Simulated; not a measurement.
Values are calculated unless marked as measured or tabulated.
Task: Mean orbital radii <r> (bohr) of the berkelium ion Bk3+, [Rn] 5f8, of relativity; Dirac values are averaged over j with weights 2j + 1. Spin-unpolarised spherical Kohn-Sham, PBE, point nucleus unless stated (finite: rms radius 5.8153 fm), a radial shooting solver on a logarithmic mesh with Libxc functionals. A level marked "c x" has the speed of light scaled by that factor and shares open shells by 2j + 1; other Dirac levels either fill j = l - 1/2 first or share by 2j + 1.

shell       non-rel.
4s            0.3411
4p            0.3396
4d            0.3337
4f            0.3166
5s            0.6934
5p            0.7193
5d            0.7886
6s             1.543
6p             1.716
5f             1.073
6d (empty)     2.312
7s (empty)     3.447

Give the values at the level "Dirac, 2j+1 shares, finite nucleus".

Result: 
shell       Dirac, 2j+1 shares, finite nucleus  change of magnitude (%)
4s                                      0.2937                   -13.90
4p                                      0.3161                    -6.90
4d                                      0.3300                    -1.12
4f                                      0.3220                    +1.70
5s                                      0.6019                   -13.19
5p                                      0.6750                    -6.15
5d                                      0.7893                    +0.08
6s                                       1.317                   -14.67
6p                                       1.613                    -6.01
5f                                       1.165                    +8.55
6d (empty)                               2.386                    +3.17
7s (empty)                               3.051                   -11.49

Of two timed runs behind this, the shorter took 0.2 s of wall time and the longer 0.28 s, on one thread (processor not recorded).
